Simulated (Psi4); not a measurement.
Intermolecular potential of F2 ··· ClF (SMILES FF and FCl). Monomers: optimised at B3LYP-D3(BJ) (def2-TZVP), held rigid. Orientation: lowest of the rigid-body minima from ten starts at GFN2-xTB. Only R, the distance of the centres of mass, is varied, so the lowest point isn't the relaxed dimer.

- PBE/def2-TZVP, counterpoise-corrected (Psi4)
- PBE-D3(BJ)/def2-TZVP, counterpoise-corrected (Psi4)
- CCSD(T)/aug-cc-pVDZ = DF-CCSD(T)/aug-cc-pVDZ, frozen core, counterpoise-corrected in Psi4

Interaction energies in kJ/mol; the last columns give the difference from CCSD(T):

```json
[
 {"R / Å": "3.05", "PBE/def2-TZVP": "8.74", "PBE-D3(BJ)/def2-TZVP": "6.91", "CCSD(T)/aug-cc-pVDZ": "7.67", "PBE/def2-TZVP − CCSD(T)/aug-cc-pVDZ": "1.07", "PBE-D3(BJ)/def2-TZVP − CCSD(T)/aug-cc-pVDZ": "-0.75"},
 {"R / Å": "3.27", "PBE/def2-TZVP": "2.86", "PBE-D3(BJ)/def2-TZVP": "1.29", "CCSD(T)/aug-cc-pVDZ": "2.16", "PBE/def2-TZVP − CCSD(T)/aug-cc-pVDZ": "0.70", "PBE-D3(BJ)/def2-TZVP − CCSD(T)/aug-cc-pVDZ": "-0.87"},
 {"R / Å": "3.42", "PBE/def2-TZVP": "1.05", "PBE-D3(BJ)/def2-TZVP": "-0.34", "CCSD(T)/aug-cc-pVDZ": "0.53", "PBE/def2-TZVP − CCSD(T)/aug-cc-pVDZ": "0.53", "PBE-D3(BJ)/def2-TZVP − CCSD(T)/aug-cc-pVDZ": "-0.87"},
 {"R / Å": "3.63", "PBE/def2-TZVP": "-0.05", "PBE-D3(BJ)/def2-TZVP": "-1.21", "CCSD(T)/aug-cc-pVDZ": "-0.44", "PBE/def2-TZVP − CCSD(T)/aug-cc-pVDZ": "0.39", "PBE-D3(BJ)/def2-TZVP − CCSD(T)/aug-cc-pVDZ": "-0.77"},
 {"R / Å": "3.87", "PBE/def2-TZVP": "-0.39", "PBE-D3(BJ)/def2-TZVP": "-1.30", "CCSD(T)/aug-cc-pVDZ": "-0.71", "PBE/def2-TZVP − CCSD(T)/aug-cc-pVDZ": "0.32", "PBE-D3(BJ)/def2-TZVP − CCSD(T)/aug-cc-pVDZ": "-0.59"},
 {"R / Å": "4.01", "PBE/def2-TZVP": "-0.40", "PBE-D3(BJ)/def2-TZVP": "-1.19", "CCSD(T)/aug-cc-pVDZ": "-0.70", "PBE/def2-TZVP − CCSD(T)/aug-cc-pVDZ": "0.30", "PBE-D3(BJ)/def2-TZVP − CCSD(T)/aug-cc-pVDZ": "-0.49"},
 {"R / Å": "4.35", "PBE/def2-TZVP": "-0.26", "PBE-D3(BJ)/def2-TZVP": "-0.80", "CCSD(T)/aug-cc-pVDZ": "-0.53", "PBE/def2-TZVP − CCSD(T)/aug-cc-pVDZ": "0.27", "PBE-D3(BJ)/def2-TZVP − CCSD(T)/aug-cc-pVDZ": "-0.27"},
 {"R / Å": "4.66", "PBE/def2-TZVP": "-0.12", "PBE-D3(BJ)/def2-TZVP": "-0.49", "CCSD(T)/aug-cc-pVDZ": "-0.36", "PBE/def2-TZVP − CCSD(T)/aug-cc-pVDZ": "0.25", "PBE-D3(BJ)/def2-TZVP − CCSD(T)/aug-cc-pVDZ": "-0.13"},
 {"R / Å": "5.16", "PBE/def2-TZVP": "0.00", "PBE-D3(BJ)/def2-TZVP": "-0.20", "CCSD(T)/aug-cc-pVDZ": "-0.18", "PBE/def2-TZVP − CCSD(T)/aug-cc-pVDZ": "0.19", "PBE-D3(BJ)/def2-TZVP − CCSD(T)/aug-cc-pVDZ": "-0.02"},
 {"R / Å": "5.82", "PBE/def2-TZVP": "0.03", "PBE-D3(BJ)/def2-TZVP": "-0.07", "CCSD(T)/aug-cc-pVDZ": "-0.07", "PBE/def2-TZVP − CCSD(T)/aug-cc-pVDZ": "0.10", "PBE-D3(BJ)/def2-TZVP − CCSD(T)/aug-cc-pVDZ": "0.00"},
 {"R / Å": "6.84", "PBE/def2-TZVP": "0.02", "PBE-D3(BJ)/def2-TZVP": "-0.02", "CCSD(T)/aug-cc-pVDZ": "-0.02", "PBE/def2-TZVP − CCSD(T)/aug-cc-pVDZ": "0.03", "PBE-D3(BJ)/def2-TZVP − CCSD(T)/aug-cc-pVDZ": "0.00"},
 {"R / Å": "8.15", "PBE/def2-TZVP": "0.01", "PBE-D3(BJ)/def2-TZVP": "0.00", "CCSD(T)/aug-cc-pVDZ": "0.00", "PBE/def2-TZVP − CCSD(T)/aug-cc-pVDZ": "0.01", "PBE-D3(BJ)/def2-TZVP − CCSD(T)/aug-cc-pVDZ": "0.00"}
]
```

PBE/def2-TZVP is furthest from CCSD(T)/aug-cc-pVDZ at 3.05 (1.07 kJ/mol, above); its mean absolute difference over the points is 0.35 kJ/mol.

PBE-D3(BJ)/def2-TZVP is furthest from CCSD(T)/aug-cc-pVDZ at 3.42 (-0.87 kJ/mol, below); its mean absolute difference over the points is 0.40 kJ/mol.
